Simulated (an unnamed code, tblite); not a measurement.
Oligo(thienothiophene), silylethynyl ends: gap (eV) at several levels, gas phase, relaxed structures; the unnamed code, xTB through tblite. The structures are stationary points that may keep the symmetry of their start.

```json
{"species": "C[Si](C)(C)C#Cc1cc2sc(-c3cc4sc(-c5cc6sc(C#C[Si](C)(C)C)cc6s5)cc4s3)cc2s1", "state": "singlet", "geometry": "PBE-D4/def2-SVP", "GFN1-xTB": "1.53", "GFN2-xTB": "1.52", "PBE-D4/def2-SVP": "1.63", "r2SCAN-D4/def2-SVP": "1.75", "PBE0-D4/def2-SVP": "2.84"}
{"species": "C[Si](C)(C)C#Cc1cc2sc(-c3cc4sc(-c5cc6sc(-c7cc8sc(C#C[Si](C)(C)C)cc8s7)cc6s5)cc4s3)cc2s1", "state": "singlet", "geometry": "PBE-D4/def2-SVP", "GFN1-xTB": "1.41", "GFN2-xTB": "1.39", "PBE-D4/def2-SVP": "1.48", "r2SCAN-D4/def2-SVP": "1.58", "PBE0-D4/def2-SVP": "2.65"}
```

Task: Estimate the rows for C46H30S12Si2 (singlet, r2SCAN-D4/def2-SVP geometry).

Result: 
```json
{"species": "C46H30S12Si2", "state": "singlet", "geometry": "r2SCAN-D4/def2-SVP", "GFN1-xTB": "1.32", "GFN2-xTB": "1.30", "PBE-D4/def2-SVP": "1.36", "r2SCAN-D4/def2-SVP": "1.45", "PBE0-D4/def2-SVP": "2.50"}
```

Over the 3 species that have every level, the mean is 1.42 at GFN1-xTB, 1.40 at GFN2-xTB, 1.49 at PBE-D4/def2-SVP, 1.59 at r2SCAN-D4/def2-SVP, 2.66 at PBE0-D4/def2-SVP. Orbital gaps grow with the share of exact exchange and aren't one observable across functionals.

Hardware: 54 runs behind this (inputs of 60 to 90 atoms), on 1 to 11 threads of AMD EPYC 7R13, plus one NVIDIA H100 GPU for 30 of the runs. The unnamed code was a development build.
